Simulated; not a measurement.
The numbers below are computed, except where a source is named.
Species: W VIII. Configuration: [Kr] 4d10 4f13 5s1 5p6 5d1 (not the ground configuration). Code: a radial shooting solver on a logarithmic mesh with Libxc functionals. Model: scalar-relativistic Kohn-Sham, AM05, spin-polarised, spherical densities, point nucleus; open shells are filled with parallel spins first (spin-orbit coupling, left out, can overturn this in heavy ions).

Local quantities along the radius. ELF = 1/(1 + alpha^2) is the electron localisation function; alpha = (tau - tau_W)/tau_unif compares the Pauli kinetic energy density with that of the uniform gas (summed over spins); s = |grad rho|/(2 (3 pi^2)^(1/3) rho^(4/3)) is the reduced gradient; 4 pi r^2 rho is in e/bohr; -r V(r) is the screened charge that the Kohn-Sham potential of spin up presents (atomic units). tau is taken from the large components.

r (bohr)     ELF    alpha       s  4 pi r^2 rho  -r V(r)
0.0008982  0.999  0.02287  0.9409         6.532    73.61
0.001029   0.999  0.02339  0.8750         8.053    73.54
0.001188   0.999  0.02409  0.8147         10.02    73.47
0.001362   0.999  0.02495  0.7658         12.27    73.39
0.001572   0.999  0.02611  0.7216         15.15    73.29
0.001802   0.999  0.02748  0.6864         18.41    73.19
0.002081   0.999  0.02930  0.6554         22.49    73.06
0.002384   0.999  0.03148  0.6317         27.03    72.92
0.002753   0.999  0.03438  0.6119         32.59    72.75
0.003154   0.999  0.03788  0.5980         38.58    72.56
0.003642   0.998  0.04264  0.5881         45.70    72.34
0.004173   0.998  0.04849  0.5833         53.08    72.10
0.004819   0.997  0.05667  0.5830         61.43    71.81
0.005521   0.996  0.06706  0.5871         69.58    71.50
0.006377   0.993  0.08214  0.5963         78.12    71.12
0.007306   0.990   0.1021  0.6097         85.67    70.72
0.008437   0.983   0.1323  0.6286         92.56    70.24
0.009666   0.971   0.1742  0.6506         97.50    69.73
0.01116    0.945   0.2406  0.6769         100.6    69.12
0.01279    0.899   0.3352  0.7018         101.2    68.47
0.01477    0.809   0.4861  0.7222         99.55    67.71
0.01692    0.677   0.6915  0.7258         96.41    66.90
0.01954    0.514   0.9730  0.6978         92.60    65.95
0.02239    0.392    1.245  0.6292         90.10    64.96
0.02586    0.334    1.413  0.5158         90.39    63.80
0.02963    0.350    1.361  0.4000         94.67    62.60
0.03421    0.439    1.130  0.3117         103.7    61.21
0.0392     0.562   0.8824  0.2809         115.1    59.77
0.04527    0.677   0.6906  0.2974         127.1    58.10
0.05186    0.735   0.6006  0.3431         134.7    56.39
0.0599     0.732   0.6047  0.4061         135.6    54.44
0.06862    0.660   0.7171  0.4614         129.0    52.47
0.07925    0.514   0.9714  0.4841         117.4    50.23
0.0908     0.383    1.269  0.4351         107.8    47.99
0.1049     0.348    1.367  0.3164         104.9    45.50
0.1201     0.436    1.138  0.2261         110.5    43.05
0.1387     0.595   0.8242  0.2206         120.3    40.35
0.159      0.702   0.6509  0.2857         124.5    37.73
0.1836     0.717   0.6290  0.3927         116.4    34.93
0.2103     0.610   0.8002  0.4949         97.78    32.26
0.2429     0.383    1.270  0.5213         76.21    29.41
0.2783     0.264    1.668  0.3755         64.54    26.76
0.3214     0.355    1.348  0.1875         65.23    24.01
0.3682     0.563   0.8815  0.1663         72.21    21.46
0.4252     0.697   0.6592  0.2526         75.55    18.90
0.4872     0.710   0.6388  0.3657         69.26    16.70
0.5626     0.630   0.7661  0.4901         54.70    14.68
0.6446     0.486    1.029  0.5844         39.59    13.05
0.7444     0.351    1.359  0.6103         27.36    11.64
0.8529     0.330    1.424  0.5666         20.36    10.59
0.985      0.424    1.166  0.5528         15.85    9.726
1.128      0.540   0.9221  0.6410         12.34    9.098
1.303      0.590   0.8345  0.8511         8.548    8.590
1.493      0.531   0.9394   1.179         5.221    8.214
1.724      0.361    1.331   1.735         2.579    7.891
1.976      0.168    2.222   2.600         1.099    7.653
2.282      0.047    4.482   4.189        0.3622    7.473
2.614      0.010    9.812   6.936        0.1037    7.354
3.019      0.002    25.23   12.68       0.02194    7.264
3.459      0.000    70.10   24.37      0.003971    7.200
3.994      0.000    250.3   54.31     0.0004786    7.149

On this mesh the ELF has minima near r = 0.026, 0.10, 0.28, 0.85 bohr, which separate the shells, and maxima near 0.052 (0.73), 0.18 (0.72), 0.49 (0.71), 1.3 (0.59).

Time and hardware: the run behind this took 0.32 s of wall time on one thread of Arm Neoverse V1. The host was shared with other jobs.
